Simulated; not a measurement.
C₉H₂₄Si₉, a nanocrystal cut from wurtzite SiC (hydrogen-capped). Total charge 0; singlet. Geometry PBE-D4/def2-SVP; atoms count from 1.

```xyz
42

Si   -1.464    2.462    2.387
C    -2.932    1.418    1.767
C     0.115    1.825    1.545
Si    0.408    0.000    1.988
Si   -2.356    0.104    0.529
C    -1.073   -1.031    1.348
C     1.996   -0.638    1.158
Si    2.294   -2.457    1.615
Si   -0.469   -2.367    0.140
C     0.808   -3.476    0.996
Si   -0.026    2.000   -0.342
C    -1.501    0.939   -0.946
C     1.558    1.376   -1.187
Si    1.841   -0.446   -0.727
Si   -0.909   -0.345   -2.213
C     0.338   -1.469   -1.326
Si    1.420    1.566   -3.072
C    -0.063    0.530   -3.667
H    -1.327    2.346    3.884
H    -1.670    3.918    2.049
H    -3.435    0.918    2.622
H    -3.689    2.071    1.283
H     0.987    2.422    1.895
H     0.520   -0.150    3.486
H    -3.534   -0.711    0.050
H    -1.556   -1.537    2.213
H     2.854   -0.022    1.510
H     2.440   -2.590    3.110
H     3.571   -2.941    0.975
H    -1.637   -3.194   -0.340
H     0.324   -4.003    1.845
H     1.149   -4.257    0.283
H    -0.262    3.447   -0.704
H    -2.240    1.606   -1.445
H     2.420    1.976   -0.817
H     3.097   -0.952   -1.395
H    -2.079   -1.161   -2.707
H     0.694   -2.236   -2.050
H     1.227    3.019   -3.426
H     2.693    1.092   -3.726
H    -0.803    1.179   -4.182
H     0.271   -0.229   -4.406
```

Single mean-field runs in def2-TZVP are fitted with def2-universal-jkfit.

Question: Estimate the Mulliken populations of the heavy atoms from the PBE0/def2-TZVP orbitals of the program.

Answer: 
| atom | charge (e) |
| --- | --- |
| Si1 | 0.17 |
| C2 | -0.39 |
| C3 | -0.25 |
| Si4 | 0.12 |
| Si5 | 0.14 |
| C6 | -0.24 |
| C7 | -0.25 |
| Si8 | 0.17 |
| Si9 | 0.14 |
| C10 | -0.39 |
| Si11 | 0.12 |
| C12 | -0.24 |
| C13 | -0.25 |
| Si14 | 0.12 |
| Si15 | 0.14 |
| C16 | -0.24 |
| Si17 | 0.17 |
| C18 | -0.39 |
Mulliken values depend strongly on the basis.

Question: And the Mayer bond orders between heavy atoms (over 0.3)?

Answer: Si1–C2 0.98 (1.91 Å); Si1–C3 0.96 (1.90 Å); C2–Si5 1.00 (1.90 Å); C3–Si4 0.96 (1.90 Å); C3–Si11 0.96 (1.90 Å); Si4–C6 0.96 (1.91 Å); Si4–C7 0.96 (1.90 Å); Si5–C6 0.94 (1.90 Å); Si5–C12 0.94 (1.90 Å); C6–Si9 0.94 (1.90 Å); C7–Si8 0.96 (1.90 Å); C7–Si14 0.96 (1.90 Å); Si8–C10 0.98 (1.91 Å); Si9–C10 1.00 (1.90 Å); Si9–C16 0.94 (1.90 Å); Si11–C12 0.96 (1.91 Å); Si11–C13 0.96 (1.90 Å); C12–Si15 0.94 (1.90 Å); C13–Si14 0.96 (1.90 Å); C13–Si17 0.96 (1.90 Å); Si14–C16 0.96 (1.91 Å); Si15–C16 0.94 (1.90 Å); Si15–C18 1.00 (1.90 Å); Si17–C18 0.98 (1.91 Å).
